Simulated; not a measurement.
Fr LXVIII, configuration [Ar] 3d2 (the NIST ground configuration).

Method: scalar-relativistic Kohn-Sham, r2SCAN, spin-polarised, spherical densities, finite nucleus; open shells are filled with parallel spins first (spin-orbit coupling, left out, can overturn this in heavy ions); meta-GGA in the generalised Kohn-Sham scheme; Fermi nuclear charge, rms radius 5.6951 fm; computed with a radial shooting solver on a logarithmic mesh with Libxc functionals.

Energy parts (eV):
total: -524275.91
kinetic: 620771.68
electron-nucleus: -1195492.58
Hartree: 56785.93
exchange-correlation: -6340.93

Orbitals (lengths in bohr, moments of r in powers of bohr; r(max) is where P^2 peaks):
orbital  occ.  eigenvalue (eV)    r(max)
1s up       1        -106718.6  0.008953
1s down     1        -106718.6  0.008953
2s up       1        -23748.30   0.05236
2s down     1        -23730.36   0.05234
2p up       3        -20894.65   0.04408
2p down     3        -20879.81   0.04406
3s up       1        -9171.576    0.1436
3s down     1        -9151.029    0.1437
3p up       3        -8344.330    0.1435
3p down     3        -8323.678    0.1437
3d up       2        -7686.851    0.1152
3d down     0        -7659.623    0.1154

The highest occupied level is 3d up at -7686.9 eV. The spin density at the nucleus is -69.0 e/bohr^3 (1s -9.6, 2s -394.4, 3s 334.9). Summed over all electrons, <r^2> = 0.2916 bohr^2, which gives a Langevin (diamagnetic) susceptibility term of -0.231 x 10^-6 cm^3/mol. For comparison, the ionisation energy in NIST's Atomic Spectra Database is 7850 eV (theoretical). In exact Kohn-Sham theory the highest level is minus the ionisation energy, but local and semilocal functionals leave it too shallow, through self-interaction and a potential that decays too fast; potentials with the right tail come closer. Spin moment in Bohr magnetons: 2.

The calculation behind this took 0.12 s of wall time on one thread (processor not recorded).
